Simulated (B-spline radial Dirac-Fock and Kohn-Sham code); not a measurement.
**Form factor and incoherent scattering function of Ba¹⁸⁺**

System: Ba¹⁸⁺, configuration [Kr] 4d2.

The run's input, task.json:

```json
{"items": [{
  "Z": 56,
  "q": 18,
  "cfg": [[1, 0, 2], [2, 0, 2], [2, 1, 6], [3, 0, 2], [3, 1, 6], [3, 2, 10], [4, 0, 2], [4, 1, 6], [4, 2, 2]],
  "A": 138,
  "rrms": 4.8378,
  "do": ["scatter"],
  "s": [0.0, 0.04, 0.05, 0.07, 0.08, 0.1, 0.12, 0.14, 0.17, 0.21, 0.26, 0.31, 0.38, 0.47, 0.57, 0.69, 0.84, 1.03, 1.25, 1.53, 1.86, 2.26, 2.76],
  "pz": [0, 0.1, 0.14, 0.2, 0.29, 0.41, 0.59, 0.84, 1.2, 1.7, 2.4, 3.5, 5.0, 7.1, 10.0, 14.0, 21.0, 29.0, 42.0, 59.0, 85.0],
  "hv_scatter": [2000, 8047.8, 10000, 20000, 30000, 50000, 500000, 1000000]
}]}
```

Command: `python xray_run.py task.json out`

Level of theory: Dirac-Fock orbitals of the configuration average with a finite nucleus; an atomic code on a B-spline grid. f₀ is the Fourier transform of the spherical electron density, S the Waller-Hartree incoherent function, and s = sin θ/λ.

```tsv
s (Å⁻¹)	f₀	S
0	38.000	0.000
0.04	37.922	0.074
0.05	37.879	0.115
0.07	37.763	0.224
0.08	37.692	0.292
0.1	37.520	0.453
0.12	37.313	0.646
0.14	37.071	0.870
0.17	36.645	1.259
0.21	35.971	1.863
0.26	34.976	2.729
0.31	33.844	3.681
0.38	32.093	5.091
0.47	29.696	6.927
0.57	27.041	8.892
0.69	24.102	11.078
0.84	21.016	13.530
1.03	18.025	16.182
1.25	15.416	18.672
1.53	12.708	21.233
1.86	10.019	23.755
2.26	7.625	26.272
2.76	5.926	28.706
```

f₀ starts at the number of electrons, 38, and has fallen to half at s ≈ 0.97 Å⁻¹. The sum of ⟨r²⟩ over the electrons is 6.591 bohr².

Values without a named source are computed, but for edge energies of neutral atoms, which are taken from tables.
